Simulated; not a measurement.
Values are calculated unless marked as measured or tabulated.
Species: Bi IV. Configuration: [Hg]. Level of theory: scalar-relativistic Kohn-Sham, PBE, spin-unpolarised, spherical densities, finite nucleus; Fermi nuclear charge, rms radius 5.5211 fm (a radial shooting solver on a logarithmic mesh with Libxc functionals).

Unscreened Slater integrals over Kohn-Sham orbitals (cm^-1). Empty in this configuration: 6p.

F0(6s,6s): 98018
F0(6s,5d): 115150
G2(6s,5d): 24237
F0(6s,5p): 119960
G1(6s,5p): 9763.1
F0(6s,4f): 128360
G3(6s,4f): 3923.8
F0(6s,6p): 86937
G1(6s,6p): 54585
F0(5d,5d): 162540
F2(5d,5d): 85371
F4(5d,5d): 57192
F0(5d,5p): 180760
F2(5d,5p): 91900
G1(5d,5p): 112360
G3(5d,5p): 70086
F0(5d,4f): 208820
F2(5d,4f): 51234
F4(5d,4f): 24126
G1(5d,4f): 15350
G3(5d,4f): 15284
G5(5d,4f): 12483
F0(5d,6p): 96839
F2(5d,6p): 32209
G1(5d,6p): 12352
G3(5d,6p): 10740
F0(5p,5p): 208190
F2(5p,5p): 112400
F0(5p,4f): 256950
F2(5p,4f): 79319
G2(5p,4f): 27455
G4(5p,4f): 24048
F0(5p,6p): 99731
F2(5p,6p): 25091
G0(5p,6p): 4406.1
G2(5p,6p): 6003.5
F0(4f,4f): 453700
F2(4f,4f): 228850
F4(4f,4f): 146550
F6(4f,4f): 106320
F0(4f,6p): 105100
F2(4f,6p): 11547
G2(4f,6p): 2617.6
G4(4f,6p): 2481.8
F0(6p,6p): 79598
F2(6p,6p): 43814

Timing: the calculation behind this needed 0.18 s on one thread (processor not recorded).
